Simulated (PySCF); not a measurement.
Isomers of C4H16Si3, mass 148.056 u with the commonest isotopes. The calculation used PBE0/pcSseg-1 in PySCF (dipole) on a GFN2-xTB geometry, gas phase. One conformer each, none proved a minimum here; rigid rotors.

**Question.** Order these by rotational constant B, largest first.
A. `[CH3:1][SiH2:2][CH2:3][C@@H:4]([SiH3:5])[CH2:6][SiH3:7]` with C1–Si2–C3–C4 165°, Si2–C3–C4–Si5 64°, C3–C4–C6–Si7 63°
B. `[CH3:1][SiH2:2][C@H:3]([CH3:4])[SiH2:5][CH2:6][SiH3:7]` with C1–Si2–C3–C4 -177°, Si2–C3–Si5–C6 178°, C3–Si5–C6–Si7 -179°
C. `[CH3:1][CH2:2][Si:3]([SiH3:4])([SiH3:5])[CH2:6][CH3:7]` with C1–C2–Si3–Si4 177°, C2–Si3–C6–C7 62°

**Answer.** C (1055 MHz), A (806.4 MHz), B (558.8 MHz).

**Question.** Order these by dipole moment, largest first.
A. `[CH3:1][SiH2:2][CH2:3][C@@H:4]([SiH3:5])[CH2:6][SiH3:7]` with C1–Si2–C3–C4 165°, Si2–C3–C4–Si5 64°, C3–C4–C6–Si7 63°
B. `[CH3:1][SiH2:2][C@H:3]([CH3:4])[SiH2:5][CH2:6][SiH3:7]` with C1–Si2–C3–C4 -177°, Si2–C3–Si5–C6 178°, C3–Si5–C6–Si7 -179°
C. `[CH3:1][CH2:2][Si:3]([SiH3:4])([SiH3:5])[CH2:6][CH3:7]` with C1–C2–Si3–Si4 177°, C2–Si3–C6–C7 62°

**Answer.** C (1.27 D), B (1.01 D), A (0.54 D).

**Question.** Order these by rotational constant C, largest first.
A. `[CH3:1][SiH2:2][CH2:3][C@@H:4]([SiH3:5])[CH2:6][SiH3:7]` with C1–Si2–C3–C4 165°, Si2–C3–C4–Si5 64°, C3–C4–C6–Si7 63°
B. `[CH3:1][CH2:2][Si:3]([SiH3:4])([SiH3:5])[CH2:6][CH3:7]` with C1–C2–Si3–Si4 177°, C2–Si3–C6–C7 62°
C. `[CH3:1][SiH2:2][C@H:3]([CH3:4])[SiH2:5][CH2:6][SiH3:7]` with C1–Si2–C3–C4 -177°, Si2–C3–Si5–C6 178°, C3–Si5–C6–Si7 -179°

**Answer.** B (837.3 MHz), A (544.3 MHz), C (488.0 MHz).

```
                       SMILES  point group  Ia (u·Å²)  Ib (u·Å²)  Ic (u·Å²)      κ  μa (D)  μb (D)  μc (D)
C[SiH2]C[C@@H]([SiH3])C[SiH3]           C1     350.83     626.68     928.47  -0.42    0.04    0.40    0.36
 C[SiH2][C@H](C)[SiH2]C[SiH3]           C1     181.31     904.38    1035.69  -0.94    0.15    0.54    0.84
     CC[Si]([SiH3])([SiH3])CC            –     417.96     478.86     603.56   0.17    0.01    1.27    0.01
```

Time and hardware: 3 timed runs behind this (PBE0/pcSseg-1 NMR shielding; inputs of 23 atoms) took 56 to 83 s of wall time each, on one thread of Arm Neoverse N1 or Arm Neoverse V2. The hosts were shared with other jobs, which can slow a run.
